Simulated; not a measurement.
Task: All-electron atom: Rn4+ in [Hg] 6p2. All-electron calculation, Dirac Kohn-Sham, LDA (Slater exchange, Perdew-Wang correlation), spin-unpolarised, spherical densities, finite nucleus; open shells are shared between the two j in proportion to 2j + 1; Fermi nuclear charge, rms radius 5.6915 fm. Program: a radial shooting solver on a logarithmic mesh with Libxc functionals.

Spin-orbit splittings of the eigenvalues, e(l+1/2) - e(l-1/2), with zeta = 2 splitting/(2l+1) and mean radii in bohr:

shell  occ.  splitting (eV)  zeta (eV)  <r> j=l-1/2  <r> j=l+1/2
2p        6            2748       1832      0.05104      0.06046
3p        6           621.3      414.2       0.1533       0.1704
3d       10           130.2      52.08       0.1475       0.1527
4p        6           156.4      104.3       0.3564       0.3918
4d       10           29.16      11.66       0.3925       0.4036
4f       14           7.050      2.014       0.4043       0.4101
5p        6               ?          ?       0.8097       0.8938
5d       10           4.527      1.811        1.048        1.081
6p        2           5.369      3.579        1.948        2.137

Estimate the 5p splitting.

Result: 33.06 eV (zeta = 22.04 eV).

Timing: the run behind this took 0.21 s of wall time on one thread (processor not recorded).
